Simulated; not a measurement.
Species: At+. Configuration: [Xe] 4f12 5d10 6s2 6p6 (not the ground configuration).

All-electron calculation, scalar-relativistic Kohn-Sham, PBE, spin-polarised, spherical densities, finite nucleus; open shells are filled with parallel spins first (spin-orbit coupling, left out, can overturn this in heavy ions); Fermi nuclear charge, rms radius 5.5391 fm. Program: a radial shooting solver on a logarithmic mesh with Libxc functionals.

Energy parts (eV):
| part | energy |
|---|---|
| total | -621622.35 |
| kinetic | 709773.14 |
| electron-nucleus | -1553535.71 |
| Hartree | 233244.46 |
| exchange-correlation | -11104.24 |

Orbitals (lengths in bohr, moments of r in powers of bohr; <r^-3> diverges for s and p1/2):
orbital,occ.,eigenvalue (eV),<r^-3>,<r^4>
1s up,1,-95913.37,-,2.955e-07
1s down,1,-95913.37,-,2.955e-07
2s up,1,-17439.58,-,0.00004200
2s down,1,-17439.50,-,0.00004200
2p up,3,-14847.41,34160,0.00003572
2p down,3,-14847.34,34160,0.00003572
3s up,1,-4306.084,-,0.001496
3s down,1,-4304.124,-,0.001494
3p up,3,-3570.268,8034,0.001697
3p down,3,-3568.241,8040,0.001695
3d up,5,-2852.029,951.5,0.001304
3d down,5,-2850.470,952.3,0.001302
4s up,1,-1056.404,-,0.03108
4s down,1,-1053.343,-,0.03113
4p up,3,-813.4317,2055,0.04162
4p down,3,-810.5319,2051,0.04172
4d up,5,-543.2187,219.4,0.05335
4d down,5,-540.3936,218.9,0.05358
4f up,7,-249.3522,47.24,0.06887
4f down,5,-246.3351,47.10,0.06975
5s up,1,-218.4952,-,0.6170
5s down,1,-217.6094,-,0.6213
5p up,3,-145.3885,448.5,1.016
5p down,3,-144.7722,445.6,1.024
5d up,5,-63.0113,36.62,2.439
5d down,5,-62.6420,36.35,2.463
6s up,1,-32.7918,-,19.19
6s down,1,-32.6630,-,19.35
6p up,3,-17.2941,57.64,51.49
6p down,3,-17.2259,57.24,51.98

The highest occupied level is 6p down at -17.226 eV. The spin density at the nucleus is 3.45 e/bohr^3 (1s 0.01, 2s -3.46, 3s -34.15, 4s 17.22, 5s 20.71, 6s 3.11). The electron density at the nucleus is 3.808e+06 e/bohr^3 (large components only).

Run time: the calculation behind this took 0.29 s of wall time on one thread (processor not recorded).
